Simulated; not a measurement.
Ds, 110 electrons, occupied as [Rn] 5f14 6d8.5 7s1 7d0.5 (fractional occupations, a model configuration).

Method: Dirac Kohn-Sham, Wu-Cohen GGA, spin-unpolarised, spherical densities, point nucleus; open shells fill j = l - 1/2 first; computed with a radial shooting solver on a logarithmic mesh with Libxc functionals.

Energy parts (eV):
part                       energy
total                 -1229731.26
kinetic                1757094.85
electron-nucleus      -3408851.82
Hartree                 440454.65
exchange-correlation    -18428.95

Orbitals (lengths in bohr, moments of r in powers of bohr; r(max) is where P^2 peaks; r(90%) holds 90 % of the orbital's charge):
orbital,occ.,eigenvalue (eV),<r^2>,<r^4>,r(90%),r(max),small-component weight
1s1/2,2,-183477.3,0.0001481,6.852e-08,0.0192,0.005466,1.99e-01
2s1/2,2,-36951.57,0.002116,8.343e-06,0.0670,0.03564,4.89e-02
2p1/2,2,-35767.40,0.001384,4.460e-06,0.0568,0.02363,4.90e-02
2p3/2,4,-25933.78,0.002537,0.00001274,0.0743,0.03534,3.74e-02
3s1/2,2,-9837.224,0.01398,0.0003012,0.163,0.1025,1.71e-02
3p1/2,2,-9313.002,0.01232,0.0002469,0.156,0.09374,1.71e-02
3p3/2,4,-6944.160,0.01832,0.0005262,0.188,0.1165,1.36e-02
3d3/2,4,-6202.559,0.01343,0.0003178,0.167,0.08818,1.35e-02
3d5/2,6,-5790.931,0.01495,0.0003855,0.175,0.09376,1.28e-02
4s1/2,2,-2775.335,0.06309,0.005698,0.338,0.2273,6.62e-03
4p1/2,2,-2530.405,0.06165,0.005569,0.337,0.2223,6.50e-03
4p3/2,4,-1860.697,0.08604,0.01070,0.397,0.2641,5.17e-03
4d3/2,4,-1502.288,0.08196,0.01021,0.394,0.2501,4.94e-03
4d5/2,6,-1392.719,0.08893,0.01196,0.409,0.2609,4.66e-03
4f5/2,6,-921.7188,0.07674,0.009967,0.393,0.2139,4.31e-03
4f7/2,8,-889.7443,0.07982,0.01073,0.400,0.2185,4.20e-03
5s1/2,2,-703.4999,0.2462,0.08422,0.660,0.4544,2.47e-03
5p1/2,2,-597.4309,0.2577,0.09365,0.679,0.4604,2.35e-03
5p3/2,4,-408.7225,0.3573,0.1800,0.799,0.5398,1.81e-03
5d3/2,4,-260.7114,0.4079,0.2445,0.865,0.5598,1.57e-03
5d5/2,6,-233.8987,0.4440,0.2902,0.903,0.5825,1.46e-03
6s1/2,2,-122.0655,1.058,1.578,1.37,0.9106,7.04e-04
6p1/2,2,-85.7106,1.237,2.215,1.50,0.9634,6.03e-04
5f5/2,6,-61.4095,0.6493,0.7252,1.13,0.6350,1.02e-03
5f7/2,8,-56.0572,0.6830,0.8082,1.16,0.6481,9.81e-04
6p3/2,4,-48.9298,1.892,5.303,1.86,1.165,3.98e-04
7s1/2,1,-11.2079,7.325,83.24,3.71,2.189,9.77e-05
6d3/2,4,-10.7448,3.793,25.85,2.75,1.440,2.04e-04
6d5/2,4.5,-8.2461,4.536,38.30,3.03,1.537,1.71e-04
7d3/2,0.5,-0.4359,269.6,104800,22.2,15.71,9.59e-07

The highest occupied level is 7d3/2 at -0.436 eV. Summed over all electrons, <r^2> = 208.8 bohr^2, which gives a Langevin (diamagnetic) susceptibility term of -165 x 10^-6 cm^3/mol. The density falls to 0.001 e/bohr^3 at r = 4.27 bohr.

Empty levels of this run are not shown, since the potential may be unsettled where no density lies.

Timing: the run behind this took 0.83 s on one thread (processor not recorded).
